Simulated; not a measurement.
The numbers below are computed, except where a source is named.
How relativity changes the ionisation of neutral bohrium ([Rn] 5f14 6d5 7s2) to Bh+ ([Rn] 5f14 6d4 7s2). Spin-unpolarised spherical Kohn-Sham, PBE, point nucleus unless stated (finite: rms radius 5.9733 fm), a radial shooting solver on a logarithmic mesh with Libxc functionals. A level marked "c x" has the speed of light scaled by that factor and shares open shells by 2j + 1; other Dirac levels either fill j = l - 1/2 first or share by 2j + 1.

\begin{tabular}{lrrrrr}
level & E(Bh) (hartree) & E(Bh+) (hartree) & IE (eV) & HOMO & <r> HOMO (bohr) \\ \hline
non-rel. & -36739.2858 & -36738.8554 & 11.710 & 7s & 3.732 \\
scalar-rel. & -41569.1574 & -41568.8433 & 8.549 & 6d & 2.215 \\
scalar-rel., finite nucleus & -41479.8059 & -41479.4904 & 8.586 & 6d & 2.213 \\
Dirac, 2j+1 shares & -41885.2921 & -41884.9759 & 8.606 & 6d5/2 & 2.314 \\
Dirac, low j first & -41885.4103 & -41885.1370 & 7.437 & 6d5/2 & 2.362 \\
Dirac, 2j+1 shares, finite nucleus & -41792.6575 & -41792.3399 & 8.643 & 6d5/2 & 2.311 \\
Dirac, c x 1.5 & -38534.1676 & -38533.7858 & 10.390 & 7s1/2 & 3.397 \\
Dirac, c x 3 & -37142.6643 & -37142.2459 & 11.387 & 7s1/2 & 3.653 \\
\end{tabular}

NIST Atomic Spectra Database: 7.7 eV (semi-empirical). The relativistic part of the total energy of Bh is -5053 hartree (Dirac, 2j+1 shares, finite nucleus), 14 % of the non-relativistic value. Spin polarisation and multiplet splitting of open shells are left out at every level.

Beside tabulated values, note that relativity, absent from the non-relativistic runs, is large for the heavy elements, and spin-unpolarised runs miss the spin-polarisation part of the exchange energy of open shells, and scalar-relativistic runs lack spin-orbit coupling.

Time and hardware: 16 timed runs behind this took 0.16 to 0.28 s of wall time each (median 0.24 s), on one thread (processor not recorded).
